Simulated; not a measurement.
Reactions of H$_{5}$NO$_{2}$Si (`N[SiH](O)O`).

Calculated with an electronic-structure code (gas phase, PBE0-D4/def2-TZVP geometries, no zero-point term in ΔE). CCSD(T)/CBS adds triple-zeta CCSD(T) − MP2 to the extrapolated MP2 energy (def2 sets, frozen cores). This one scheme is used for every species. Functionals use def2-TZVPP. B3LYP here is the variant with VWN-RPA as its local correlation; programs differ in this. Open shells (•) are unrestricted, without spin–orbit coupling. def2 core potentials past Kr. For Br, In, Sc, Sn outer-core shells are correlated without core-valence functions, which leaves a few kJ/mol of doubt a bond. Scalar relativity is left out up to krypton. Each species was taken in one conformer, which may not be the lowest.

```
                                                                  reaction  CCSD(T)/CBS(def2) (kcal/mol)
               `N[SiH](O)O` + `N[SiH](F)Br` → `N[SiH](F)[Si](N)(O)O` + HBr                             ?
                                   `N[SiH](O)O` + H₂O → `O[SiH](O)O` + NH₃                         -11.3
                               `N[SiH](O)O` + CH₃NH₂ → `NC[SiH](O)O` + NH₃                          17.7
                        `N[SiH](O)O` + `OBC#CO` → `N[Si](O)(O)O` + `C#CBO`                         -50.8
             `N[SiH](O)O` + `C[B](C)[SnH3]` → `N[SiH](O)[SnH3]` + `CB(C)O`                             ?
            `N[SiH](O)O` + `N[SiH2]B(O)Cl` → `N[SiH2][Si](N)(O)O` + `OBCl`                          -2.5
                               `N[SiH](O)O` + `[OH]`• → `N[Si](O)O`• + H₂O                             ?
`N[SiH](O)O` + `[NH2][Sc]([OH])[F]` → `N[SiH](O)F` + `[NH2][Sc]([OH])[OH]`                           0.9
         `N[SiH](O)O` + `F[SiH2]O[SiH3]` → `O[SiH](O)O[SiH2]F` + `N[SiH3]`                          -1.0
           `N[SiH](O)O` + `C=C[O][InH2]` → `C=C[Si](N)(O)O` + `[OH][InH2]`                         -13.9
```

**Question.** Fill in the missing values. (An estimate is asked.)

**Answer.** Computed: `N[SiH](O)O` + `N[SiH](F)Br` → `N[SiH](F)[Si](N)(O)O` + HBr: +28.2 kcal/mol; `N[SiH](O)O` + `C[B](C)[SnH3]` → `N[SiH](O)[SnH3]` + `CB(C)O`: -10.0 kcal/mol; `N[SiH](O)O` + `[OH]`• → `N[Si](O)O`• + H₂O: -25.0 kcal/mol.

Largest T1 diagnostic: 0.017, for `[OH][InH2]`.

Wall-clock times of runs on species here (2 to 14 atoms): PBE0-D4/def2-TZVPP single point (29 runs), 0.2 to 4.7 s each on 2 to 4 threads, plus one NVIDIA H100 GPU for 3 of the runs; CCSD(T)/def2-TZVPP single point (29 runs), 0.3 s to 16 min each on 2 to 4 threads, plus one NVIDIA H100 GPU for 8 of the runs; PBE0-D4/def2-TZVP relaxation (29 runs), 0.8 s to 2 min each on 2 to 4 threads, plus one NVIDIA H100 GPU for 4 of the runs; PBE0-D4/def2-TZVP vibrational analysis (22 runs), 0.8 s to 3.3 min each on 2 to 4 threads, plus one NVIDIA H100 GPU for one of the runs. They ran on various AMD EPYC and Arm Neoverse processors (where recorded). Some hosts and some GPUs were shared, and the program was a development build.
